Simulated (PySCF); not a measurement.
One of the candidates below gave these computed data.

| technique | computed result |
| --- | --- |
| 13C NMR | chemical shifts (computed TMS as zero) by class: 62.0 (1 C), 26.5 (3 C), 21.5 (1 C), 20.2 (1 C) ppm [GIAO PBE0/pcSseg-1] |
| 1H NMR | chemical shifts (computed TMS as zero) by class: 4.88 (1 H), 4.27 (1 H), 3.90 (1 H), 1.40 (1 H), 1.34 (3 H), 0.89 (9 H) ppm [GIAO PBE0/pcSseg-1] |
| NMR, other nuclei | isotropic shieldings of nuclei other than C and H, by class: 280 (1 O), 299 (1 O), 370 (1 Si) ppm [GIAO PBE0/pcSseg-1] |
| Dipole | 0.91 D [PBE0/pcSseg-1] |
| Rotational structure | rotational constants A, B, C: 2.094, 0.831, 0.709 GHz [GFN2-xTB] |

Electronic properties: PySCF, gas phase, density fitting. Levels stand in brackets. Isolated species at its GFN2-xTB geometry (one conformer only). NMR classes are plain means over equivalent atoms (diastereotopic ones count apart unless rotation or inversion swaps them), as if these changed places fast.

Task: Which candidate is it?
A. `CCO[Si@H](O)C(C)(C)C`
B. `C#C[Si@]1(C)C[C@H](O[SiH3])C1`
C. `CCO[Si](C)(C)OCC`
D. `C#C[Si@]1(C)C[C@H](OCC)C1`

Result: A. It is `CCO[Si@H](O)C(C)(C)C`. Numbering: `[CH3:1][CH2:2][O:3][Si@H:4]([OH:5])[C:6]([CH3:7])([CH3:8])[CH3:9]`. Its formula, C6H16O2Si, gives 0 degrees of unsaturation, so no ring and no π bond. 6 carbons fall into 4 classes; from least to most shielded: sp3 carbon bound to oxygen [C2] (62.0 ppm), methyl carbon [C7/C8/C9] (26.5 ppm, 3 C), sp3 carbon bound to silicon [C6] (21.5 ppm), methyl carbon [C1] (20.2 ppm). Hydrogen classes from least to most shielded: 1 H on an oxygen-bound silicon, Si4 (4.88 ppm), 1 H on an sp3 carbon bound to oxygen, C2 (4.27 ppm), 1 H on an sp3 carbon bound to oxygen, C2 (3.90 ppm), 1 H on a silanol oxygen, O5 (1.40 ppm), 3 H on a methyl carbon, C1 (1.34 ppm, a mean of values up to 0.5 ppm apart in this geometry), 9 H on 3 methyl carbons, C7/C8/C9 (0.89 ppm, a mean of values up to 0.8 ppm apart in this geometry). The other shieldings belong to: 280 ppm, silyl ether oxygen [O3]; 299 ppm, silanol oxygen [O5]; 370 ppm, oxygen-bound silicon [Si4]. The optimised geometry has point group C1 and is an asymmetric top.

The others, at the same levels:
- `CCO[Si](C)(C)OCC` fails: it has 3 carbon classes against 4; its computed 13C shifts are 60.7 (2 C), 20.6 (2 C), -2.2 (2 C) ppm, 1H shifts are 3.93 (4 H), 1.29 (6 H), -0.01 (6 H) ppm and rotational constant A is 1.537 GHz (against 2.094 GHz).
- `C#C[Si@]1(C)C[C@H](OCC)C1` fails: it has 14 hydrogens where the 1H data count 16; its computed 13C shifts are 103.9 (1 C), 91.6 (1 C), 74.4 (1 C), 67.1 (1 C), 28.3 (2 C), 18.1 (1 C), -0.1 (1 C) ppm, 1H shifts are 3.93 (1 H), 3.42 (2 H), 2.06 (1 H), 1.84 (2 H), 1.82 (2 H), 1.26 (3 H), 0.40 (3 H) ppm and smallest rotational constant is 0.480 GHz (against 0.709 GHz).
- `C#C[Si@]1(C)C[C@H](O[SiH3])C1` fails: it has 12 hydrogens where the 1H data count 16; its computed 13C shifts are 104.1 (1 C), 91.3 (1 C), 68.6 (1 C), 31.0 (2 C), -0.2 (1 C) ppm, 1H shifts are 4.83 (3 H), 4.32 (1 H), 2.09 (1 H), 1.95 (2 H), 1.92 (2 H), 0.42 (3 H) ppm and rotational constant A is 2.207 GHz (against 2.094 GHz).

Each candidate is one conformer, not necessarily the lowest. The conformers computed, where there is a choice (atom-mapped SMILES and torsion angles):
- `[CH3:1][CH2:2][O:3][Si@H:4]([OH:5])[C:6]([CH3:7])([CH3:8])[CH3:9]`: C1–C2–O3–Si4 -173°, C2–O3–Si4–O5 -51°, O3–Si4–C6–C7 -63°, H–O5–Si4–O3 -172°
- `[CH3:1][CH2:2][O:3][Si:4]([CH3:5])([CH3:6])[O:7][CH2:8][CH3:9]`: C1–C2–O3–Si4 173°, C2–O3–Si4–C5 61°, O3–Si4–O7–C8 52°, Si4–O7–C8–C9 -167°
- `[CH:1]#[C:2][Si@:3]1([CH3:4])[CH2:5][C@H:6]([O:7][CH2:8][CH3:9])[CH2:10]1`: C5–C6–O7–C8 175°, C6–O7–C8–C9 -174°
- `[CH:1]#[C:2][Si@:3]1([CH3:4])[CH2:5][C@H:6]([O:7][SiH3:8])[CH2:9]1`: C5–C6–O7–Si8 67°

Timing: 4 timed runs behind this (PBE0/pcSseg-1 NMR shielding; inputs of 21 to 25 atoms) took 63 s to 4.1 min of wall time each, on one thread of Intel Xeon at 2.5 GHz (where recorded). Some hosts were shared, so the times are rough.
